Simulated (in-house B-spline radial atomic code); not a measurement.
Orbital energies and mean radii along the 54-electron series, configuration 1s2 2s2 2p6 3s2 3p6 3d10 4s2 4p6 4d10 4f5/2(6) 4f7/2(2). The effective charge is n√(-2ε), a non-relativistic measure. Computed with a radial B-spline atomic code at the basis-set limit: Dirac-Hartree-Fock, jj configuration that fills j = l - 1/2 first, finite nuclei.

| ion | Z | energy of 4d3/2 (Eh) | mean radius of 4d3/2 (bohr) | energy of 4f5/2 (Eh) | mean radius of 4f5/2 (bohr) | effective charge of 4d3/2 |
| --- | --- | --- | --- | --- | --- | --- |
| Re21+ | 75 | -30.925 | 0.46539 | -22.094 | 0.47392 | 31.458 |
| Os22+ | 76 | -33.077 | 0.45453 | -23.963 | 0.45974 | 32.534 |
| Ir23+ | 77 | -35.298 | 0.44415 | -25.899 | 0.44649 | 33.608 |
| Pt24+ | 78 | -37.586 | 0.43423 | -27.9 | 0.43408 | 34.681 |
| Au25+ | 79 | ? | ? | ? | ? | ? |
| Hg26+ | 80 | -42.367 | 0.41562 | -32.099 | 0.41143 | 36.82 |
| Tl27+ | 81 | -44.859 | 0.40689 | -34.296 | 0.40106 | 37.888 |
| Pb28+ | 82 | -47.419 | 0.39851 | -36.559 | 0.39125 | 38.954 |
| Bi29+ | 83 | ? | ? | ? | ? | ? |
| Po30+ | 84 | -52.743 | 0.38272 | -41.278 | 0.37312 | 41.083 |
| At31+ | 85 | ? | ? | ? | ? | ? |
| Rn32+ | 86 | -58.339 | 0.3681 | -46.255 | 0.35671 | 43.207 |
| Fr33+ | 87 | -61.24 | 0.36118 | -48.841 | 0.34907 | 44.268 |
| Ra34+ | 88 | -64.208 | 0.35452 | -51.491 | 0.34178 | 45.328 |

(1) Fill in the row of Au25+.

(2) Fill in the row of Bi29+.

(3) Fill in the row of At31+.

(4) How does the screening of 4d3/2 change?

Results:

(1) energy of 4d3/2 (Eh): -39.942; mean radius of 4d3/2 (bohr): 0.42473; energy of 4f5/2 (Eh): -29.967; mean radius of 4f5/2 (bohr): 0.42242; effective charge of 4d3/2: 35.751.

(2) energy of 4d3/2 (Eh): -50.047; mean radius of 4d3/2 (bohr): 0.39046; energy of 4f5/2 (Eh): -38.886; mean radius of 4f5/2 (bohr): 0.38195; effective charge of 4d3/2: 40.019.

(3) energy of 4d3/2 (Eh): -55.507; mean radius of 4d3/2 (bohr): 0.37527; energy of 4f5/2 (Eh): -43.734; mean radius of 4f5/2 (bohr): 0.36471; effective charge of 4d3/2: 42.145.

(4) Z less the effective charge goes from 43.54 at Z = 75 to 42.67 at Z = 88; as the effective charge is taken from the energy by the non-relativistic formula, relativistic binding enters this too.

Time and hardware: 14 timed runs behind this took 0.57 to 1.6 s of wall time each (median 0.91 s), on one thread (processor not recorded).
